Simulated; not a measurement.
Species: dimethoxy(prop-2-enyl)borane, C5H11BO2, charge 0, multiplicity 1. 
Structure (B3LYP-D3(BJ)/def2-TZVP minimum search):
SMILES: C=CCB(OC)OC
```xyz
19

C      2.7267    -0.9700    -0.9512
C      1.5277    -1.3093    -0.4921
C      0.8885    -0.7635     0.7526
B     -0.2711     0.2645     0.4108
O     -1.4810    -0.0735    -0.1277
C     -1.8655    -1.3969    -0.4562
O     -0.0359     1.5814     0.6598
C     -1.0044     2.5768     0.3438
H      3.3581    -0.2659    -0.4212
H      3.1178    -1.3839    -1.8717
H      0.9372    -2.0184    -1.0662
H      0.4915    -1.5915     1.3517
H      1.6359    -0.2511     1.3601
H     -1.4184    -2.1320     0.2163
H     -1.5750    -1.6321    -1.4823
H     -2.9502    -1.4612    -0.3759
H     -1.2205     2.5860    -0.7262
H     -1.9364     2.4032     0.8848
H     -0.5876     3.5386     0.6378
```

Basis-set convergence of Hartree-Fock and CCSD correlation energies (hartree) with the program. Valence correlation only, unless marked. No spin-orbit coupling. No relativistic terms.

```tsv
basis	functions	E(HF)	E(corr, CCSD)
cc-pVDZ	167	-370.24914	-1.21955
cc-pVTZ	394	(withheld)	(withheld)
```

**Question.** Some entries are withheld; supply them.

**Answer.** 
- cc-pVTZ, E(HF): -370.36276
- cc-pVTZ, E(corr, CCSD): -1.47369
